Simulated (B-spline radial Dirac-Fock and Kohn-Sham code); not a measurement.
## U: L3-M45M45 lines in intermediate coupling

System: the free uranium atom in the configuration [Rn] 5f3 6d3 (an excited configuration).

The run's input, task.json:

```json
{"items": [{
  "Z": 92,
  "q": 0,
  "cfg": [[1, 0, 2], [2, 0, 2], [2, 1, 6], [3, 0, 2], [3, 1, 6], [3, 2, 10], [4, 0, 2], [4, 1, 6], [4, 2, 10], [4, 3, 14], [5, 0, 2], [5, 1, 6], [5, 2, 10], [5, 3, 3], [6, 0, 2], [6, 1, 6], [6, 2, 3]],
  "A": 238,
  "rrms": 5.8571,
  "do": ["binding", "quiet", "double"]
}]}
```

Run with: `python xray_run.py task.json out`

Model: Dirac-Fock (average of configuration) total-energy differences with a finite nucleus, the Breit interaction including its frequency dependence, and self-energy and vacuum-polarisation corrections. Program: a B-spline atomic structure program. The two-hole levels come from diagonalising the Coulomb interaction among the jj configurations; intensities are independent-particle Coulomb rates. Kinetic energies are from the vacuum level. Correlation and solid-state effects are left out. Open outer shells are spectators and are not coupled to the holes.

```csv
kinetic energy (eV),J,leading jj holes (weight),leading LS term (weight),intensity (%)
9578.7,0,M4M4 (1.00),³P0 (0.55),0.5
9609.1,2,M4M4 (1.00),³F2 (0.64),2.7
9773.9,4,M4M5 (1.00),¹G4 (0.84),47.3
9775.0,1,M4M5 (1.00),³P1 (1.00),0.5
9780.8,2,M4M5 (1.00),³P2 (0.51),6.1
9793.2,3,M4M5 (1.00),³F3 (1.00),8.0
9930.1,0,M5M5 (1.00),¹S0 (0.55),1.5
9955.9,2,M5M5 (1.00),¹D2 (0.49),7.9
9966.8,4,M5M5 (1.00),³F4 (0.84),25.6
```

The strongest line, by its leading LS label ¹G4, lies at 9773.9 eV. The mean weight of the leading component is 1.00 in jj and 0.71 in LS coupling, so jj labels describe these levels better.

Values without a named source are computed, but for edge energies of neutral atoms, which are taken from tables.
